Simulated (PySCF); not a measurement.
H5B3N3, charge -1, singlet, geometry from GFN2-xTB (a state made from the parent by changing its charge) (in this run its highest filled SCF level lies above zero, so its values depend strongly on the basis, on diffuse functions most of all); TPSSH/STO-3G (PySCF).

Input for PySCF:
```python
from pyscf import gto, scf, dft

mol = gto.Mole()
mol.atom = '''
    B    -0.90282042    1.08164098    0.28505070
    N    -1.49487242   -0.14062443    0.03058787
    B    -0.69616374   -1.23205932   -0.25233251
    N     0.76741479   -1.10795947   -0.28538343
    B     1.38682116    0.13045991   -0.02837694
    N     0.55835230    1.23267596    0.25825577
    H    -1.52290935    2.09006731    0.54150788
    H    -1.12727750   -2.33937354   -0.48728013
    H     1.33487180   -1.92061508   -0.49489597
    H     2.58747553    0.24340690   -0.05294456
    H     0.97239181    2.13766211    0.44768506
'''
mol.basis = 'sto-3g'
mol.charge = -1
mol.verbose = 4
mol.build()

mf = dft.RKS(mol)
mf.xc = 'tpssh'
mf.kernel()
mf.analyze()
```

It wrote (shortened):

```
PySCF version 2.14.0

[INPUT] verbose = 4
[INPUT] num. atoms = 11
[INPUT] num. electrons = 42
[INPUT] charge = -1
[INPUT] spin (= nelec alpha-beta = 2S) = 0
[INPUT] symmetry False subgroup None
[INPUT] Mole.unit = angstrom
[INPUT] Symbol           X                Y                Z      unit          X                Y                Z       unit  Magmom
[...]
nuclear repulsion = 188.810032769161
number of shells = 23
number of NR pGTOs = 105
number of NR cGTOs = 35
basis = sto-3g
ecp = {}

******** <class 'pyscf.dft.rks.RKS'> ********
method = RKS
initial guess = minao
damping factor = 0
level_shift factor = 0
DIIS = <class 'pyscf.scf.diis.CDIIS'>
diis_start_cycle = 1
diis_space = 8
diis_damp = 0
SCF conv_tol = 1e-09
SCF conv_tol_grad = None
SCF max_cycles = 50
direct_scf = True
direct_scf_tol = 1e-13
XC library pyscf.dft.libxc version 7.1.2
    S. Lehtola, C. Steigemann, M. J. T. Oliveira, and M. A. L. Marques,  SoftwareX 7, 1–5 (2018)
XC functionals = tpssh
    V. N. Staroverov, G. E. Scuseria, J. Tao, and J. P. Perdew,  J. Chem. Phys. 119, 12129 (2003)
radial grids:
    Treutler-Ahlrichs [JCP 102, 346 (1995); DOI:10.1063/1.469408] (M4) radial grids

becke partition: Becke, JCP 88, 2547 (1988); DOI:10.1063/1.454033
pruning grids: <function nwchem_prune>
grids dens level: 3
symmetrized grids: False
atomic radii adjust function: <function treutler_atomic_radii_adjust>
small_rho_cutoff = 0
Set gradient conv threshold to 3.16228e-05
Initial guess from minao.
tot grids = 132888
init E= -239.681938978008
[...]
cycle= 1 E= -238.761238035768  delta_E= 0.921  |g|= 0.719  |ddm|= 4.52
[...]
cycle= 2 E= -238.507090342343  delta_E= 0.254  |g|= 1.16  |ddm|= 2.53
[...]
cycle= 3 E= -238.935324989373  delta_E= -0.428  |g|= 0.136  |ddm|= 1.68
[...]
cycle= 4 E= -238.940143472723  delta_E= -0.00482  |g|= 0.0579  |ddm|= 0.247
[...]
cycle= 5 E= -238.941109235489  delta_E= -0.000966  |g|= 0.0117  |ddm|= 0.0847
[...]
cycle= 6 E= -238.941157955003  delta_E= -4.87e-05  |g|= 0.0014  |ddm|= 0.0183
[...]
cycle= 7 E= -238.941158778815  delta_E= -8.24e-07  |g|= 0.000143  |ddm|= 0.00256
[...]
cycle= 8 E= -238.941158788021  delta_E= -9.21e-09  |g|= 1.01e-05  |ddm|= 0.000286
[...]
cycle= 9 E= -238.941158788066  delta_E= -4.49e-11  |g|= 1.62e-06  |ddm|= 1.99e-05
[...]
Extra cycle  E= -238.941158788064  delta_E= 1.65e-12  |g|= 2.46e-06  |ddm|= 5.35e-06
converged SCF energy = -238.941158788064
**** SCF Summaries ****
Total Energy =                        -238.941158788064172
Nuclear Repulsion Energy =             188.810032769161410
One-electron Energy =                 -708.875710454951331
Two-electron Energy =                  281.124518897725750
Two-electron Coulomb Energy =          316.706911064285350
DFT Exchange-Correlation Energy =      -35.582392166559593
HOMO-LUMO gap [eV] =                     5.202897263083750
**** MO energy ****
[...]
 ** Mulliken pop on meta-lowdin orthogonal AOs  **
 ** Mulliken pop  **
[...]
 ** Mulliken atomic charges  **
charge of    0B =     -0.03112
charge of    1N =     -0.33871
charge of    2B =     -0.03112
charge of    3N =     -0.18246
charge of    4B =     -0.02214
charge of    5N =     -0.18246
charge of    6H =     -0.13919
charge of    7H =     -0.13919
charge of    8H =      0.09165
charge of    9H =     -0.11691
charge of   10H =      0.09164

WARN: System has nonzero charge -1; the dipole moment is origin-dependent.
Location of origin: [0. 0. 0.]

Dipole moment(X, Y, Z, Debye):  4.01953,  0.37809, -0.08224
```
